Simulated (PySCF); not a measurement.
The PySCF input:
```python
from pyscf import gto, scf, ci

mol = gto.Mole()
mol.atom = '''
    Cl    2.106123    0.343046    0.031921
    C     0.549177   -0.369454   -0.001528
    C    -0.549177    0.369454    0.001528
    Cl   -2.106123   -0.343046   -0.031921
    H     0.546211   -1.447747   -0.024711
    H    -0.546211    1.447747    0.024711
'''
mol.basis = 'def2-svp'
mol.charge = 0
mol.spin = 0
mol.verbose = 4
mol.max_memory = 1800
mol.build()

mf = scf.RHF(mol)
mf.kernel()

myci = ci.CISD(mf, frozen=12)
myci.kernel()
print('E(CISD) = %.10f' % myci.e_tot)
```

Task: What does this run give for the SCF-reference HOMO energy, nuclear repulsion energy, SCF-reference Mulliken (on the basis functions themselves) charges in atom order?

Result: 
```yaml
SCF-reference HOMO energy: -9.87 eV
nuclear_repulsion_energy: 176.7945 Eh
SCF-reference Mulliken (on the basis functions themselves) charges in atom order: Cl1 -0.15, C2 0.04, C3 0.04, Cl4 -0.15, H5 0.10, H6 0.10
```
